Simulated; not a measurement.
All-electron atom: the radium ion Ra42+ in [Kr] 4d10 (the NIST ground configuration). Calculated with a radial shooting solver on a logarithmic mesh with Libxc functionals: non-relativistic Kohn-Sham, LDA (Slater exchange, Perdew-Wang correlation), spin-unpolarised, spherical densities, point nucleus; relativity is left out, which matters for an element this heavy.

Unscreened Slater integrals over Kohn-Sham orbitals (eV).

integral,value
"F0(4d,4d)",71.021
"F2(4d,4d)",36.302
"F4(4d,4d)",24.737
"F0(4d,4p)",69.682
"F2(4d,4p)",35.711
"G1(4d,4p)",43.367
"G3(4d,4p)",28.054
"F0(4d,4s)",69.255
"G2(4d,4s)",33.049
"F0(4d,3d)",90.976
"F2(4d,3d)",26.864
"F4(4d,3d)",13.476
"G0(4d,3d)",8.3063
"G2(4d,3d)",10.702
"G4(4d,3d)",8.4893
"F0(4p,4p)",68.655
"F2(4p,4p)",35.909
"F0(4p,4s)",68.260
"G1(4p,4s)",45.987
"F0(4p,3d)",87.506
"F2(4p,3d)",24.352
"G1(4p,3d)",7.7928
"G3(4p,3d)",7.8493
"F0(4s,4s)",67.917
"F0(4s,3d)",86.249
"G2(4s,3d)",7.3669
"F0(3d,3d)",167.34
"F2(3d,3d)",86.181
"F4(3d,3d)",55.662

The calculation behind this took 0.07 s of wall time on one thread (processor not recorded).
